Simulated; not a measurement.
All-electron atom: the niobium ion Nb+ in [Kr] 4d4. All-electron calculation, scalar-relativistic Kohn-Sham, LDA (Slater exchange, Perdew-Wang correlation), spin-polarised, spherical densities, finite nucleus; open shells are filled with parallel spins first (spin-orbit coupling, left out, can overturn this in heavy ions); Fermi nuclear charge, rms radius 4.324 fm. Program: a radial shooting solver on a logarithmic mesh with Libxc functionals.

Radial electron density D(r) = 4 pi r^2 rho(r):

| r (bohr) | D(r) (e/bohr) | spin D(r) |
|---|---|---|
| 0.003729 | 7.493 | -0.000208 |
| 0.004273 | 9.290 | -0.000258 |
| 0.004934 | 11.58 | -0.000321 |
| 0.005653 | 14.16 | -0.000392 |
| 0.006477 | 17.15 | -0.000475 |
| 0.00748 | 20.80 | -0.000576 |
| 0.00857 | 24.67 | -0.000683 |
| 0.009818 | 28.88 | -0.000801 |
| 0.01134 | 33.60 | -0.000935 |
| 0.01299 | 38.10 | -0.00107 |
| 0.015 | 42.64 | -0.00121 |
| 0.01719 | 46.41 | -0.00136 |
| 0.01969 | 49.34 | -0.00150 |
| 0.02274 | 51.23 | -0.00167 |
| 0.02606 | 51.66 | -0.00186 |
| 0.02985 | 50.78 | -0.00210 |
| 0.03448 | 48.73 | -0.00242 |
| 0.0395 | 46.34 | -0.00275 |
| 0.04525 | 44.34 | -0.00300 |
| 0.05226 | 43.64 | -0.00284 |
| 0.05987 | 45.04 | -0.00162 |
| 0.06915 | 48.90 | 0.00206 |
| 0.07922 | 54.12 | 0.00969 |
| 0.09076 | 59.43 | 0.0239 |
| 0.1048 | 63.12 | 0.0493 |
| 0.1201 | 63.10 | 0.0863 |
| 0.1376 | 59.16 | 0.137 |
| 0.1589 | 51.90 | 0.205 |
| 0.182 | 44.67 | 0.277 |
| 0.2102 | 39.78 | 0.349 |
| 0.2409 | 39.43 | 0.397 |
| 0.276 | 42.58 | 0.408 |
| 0.3187 | 46.65 | 0.367 |
| 0.3651 | 47.71 | 0.278 |
| 0.4183 | 44.05 | 0.159 |
| 0.4831 | 35.58 | 0.0410 |
| 0.5535 | 25.92 | -0.00900 |
| 0.6341 | 17.65 | 0.0532 |
| 0.7323 | 12.37 | 0.279 |
| 0.839 | 10.57 | 0.643 |
| 0.969 | 10.44 | 1.13 |
| 1.11 | 10.34 | 1.60 |
| 1.272 | 9.418 | 1.95 |
| 1.469 | 7.584 | 2.12 |
| 1.683 | 5.572 | 2.07 |
| 1.928 | 3.778 | 1.85 |
| 2.227 | 2.359 | 1.49 |
| 2.551 | 1.461 | 1.11 |
| 2.923 | 0.8788 | 0.762 |
| 3.375 | 0.4886 | 0.459 |
| 3.867 | 0.2598 | 0.253 |
| 4.466 | 0.1182 | 0.117 |
| 5.117 | 0.04864 | 0.0485 |
| 5.862 | 0.01694 | 0.0169 |
| 6.77 | 0.004488 | 0.00449 |
| 7.756 | 0.001020 | 0.00102 |

D(r) has 4 maxima, at r = 0.0254, 0.113, 0.354, 1.02 bohr, and minima at 0.0510, 0.228, 0.909 bohr, inside which lie 2.03, 11.10, 29.48 electrons.

The run behind this took 0.18 s of wall time on one thread (processor not recorded).
